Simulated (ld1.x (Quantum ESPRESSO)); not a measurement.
# LDA (PZ) ultrasoft dataset for lanthanum, scalar-relativistic all-electron reference.

```json
{"Element": "La (Z = 57)", "Generator": "ld1.x (Quantum ESPRESSO) 7.5", "Type": "ultrasoft", "Functional": "LDA (PZ)", "Relativity": "scalar-relativistic", "Frozen core": "[Xe]", "Valence charge": "3", "Reference configuration": "4f0 5d1 6s2 6p0", "Partial waves": "6s (bound): rcut 2.50, rcutus 2.75 bohr; 6s channel at 3.4 Ry: rcut 2.50, rcutus 2.75 bohr; 6p (bound, empty): rcut 3.85, rcutus 4.75 bohr; 6p channel at 2.2 Ry: rcut 3.85, rcutus 4.75 bohr; 5d (bound): rcut 3.20, rcutus 4.10 bohr; 5d channel at 4.75 Ry: rcut 3.20, rcutus 4.10 bohr; 4f (bound, empty): rcut 1.40, rcutus 1.90 bohr; 4f channel at 1 Ry: rcut 1.40, rcutus 1.90 bohr", "Local potential": "all-electron potential smoothed inside 3.05 bohr (lloc = -2)", "Core correction": "a·sin(br)/r model core, default radius (core density twice the valence density)", "Augmentation charge": "built from norm-conserving waves at rcut, not smoothed further"}
```

All-electron outer shells of the reference configuration (LDA (PZ), scalar-relativistic, ld1.x):

| shell | level (eV) | outermost node (bohr) | outermost maximum (bohr) |
| --- | --- | --- | --- |
| 5s | -39.06 | 0.77 | 1.41 |
| 5p | -22.48 | 0.83 | 1.58 |
| 4f | -4.58 | – | 0.75 |
| 6s | -3.82 | 1.86 | 3.74 |
| 5d | -3.21 | 0.95 | 2.24 |
| 6p | -1.41 | 2.20 | 4.93 |

Problem. Is a potential produced?

Solution. No. ld1.x (Quantum ESPRESSO) 7.5 stopped with "run_pseudo: Errors in PS-KS equation": the pseudo-atom solver did not find the valence states with the expected number of nodes, which is the usual sign of a ghost state. Before that it printed "Warning: n=1, l=0 expected 0 nodes, found 1".

Cost: the run behind this lasted 0.62 s of wall time on one thread (processor not recorded).
